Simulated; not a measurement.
The numbers below are computed, except where a source is named.
All-electron atom: Lr47+ in [Kr] 4d10 4f10. Level of theory: non-relativistic Kohn-Sham, PBE, spin-polarised, spherical densities, point nucleus; open shells are filled with parallel spins first (spin-orbit coupling, left out, can overturn this in heavy ions); relativity is left out, which matters for an element this heavy (a radial shooting solver on a logarithmic mesh with Libxc functionals).

Normalised radial functions P(r) = r R(r), r in bohr:

| r | 4d down |
|---|---|
| 0.001277 | 0.0001 |
| 0.00144 | 0.0001 |
| 0.001624 | 0.0002 |
| 0.001831 | 0.0002 |
| 0.002064 | 0.0003 |
| 0.002327 | 0.0005 |
| 0.002624 | 0.0007 |
| 0.002958 | 0.0010 |
| 0.003362 | 0.0014 |
| 0.003791 | 0.0020 |
| 0.004274 | 0.0028 |
| 0.004819 | 0.0040 |
| 0.005434 | 0.0056 |
| 0.006127 | 0.0078 |
| 0.006908 | 0.0109 |
| 0.007788 | 0.0152 |
| 0.008781 | 0.0211 |
| 0.009901 | 0.0291 |
| 0.01116 | 0.0399 |
| 0.01259 | 0.0545 |
| 0.01419 | 0.0740 |
| 0.016 | 0.0998 |
| 0.01804 | 0.1335 |
| 0.02034 | 0.1770 |
| 0.02293 | 0.2324 |
| 0.02586 | 0.3017 |
| 0.02916 | 0.3867 |
| 0.03287 | 0.4886 |
| 0.03706 | 0.6072 |
| 0.04179 | 0.7405 |
| 0.04712 | 0.8837 |
| 0.05312 | 1.0281 |
| 0.0599 | 1.1609 |
| 0.06753 | 1.2649 |
| 0.07614 | 1.3188 |
| 0.08585 | 1.2991 |
| 0.0968 | 1.1837 |
| 0.1091 | 0.9561 |
| 0.1231 | 0.6111 |
| 0.1387 | 0.1602 |
| 0.1577 | -0.4018 |
| 0.1778 | -0.9507 |
| 0.2005 | -1.4552 |
| 0.226 | -1.8493 |
| 0.2548 | -2.0791 |
| 0.2873 | -2.1172 |
| 0.324 | -1.9704 |
| 0.3653 | -1.6793 |
| 0.4118 | -1.3077 |
| 0.4643 | -0.9253 |
| 0.5236 | -0.5904 |
| 0.5903 | -0.3362 |
| 0.6656 | -0.1685 |
| 0.7504 | -0.0732 |
| 0.8461 | -0.0271 |
| 0.954 | -0.0084 |

4d down: eigenvalue -2877.3 eV, 1 radial node at r = 0.144 bohr, <r> = 0.291 bohr, 90 % of the charge inside 0.424 bohr.

The run behind this took 0.15 s of wall time on one thread (processor not recorded).
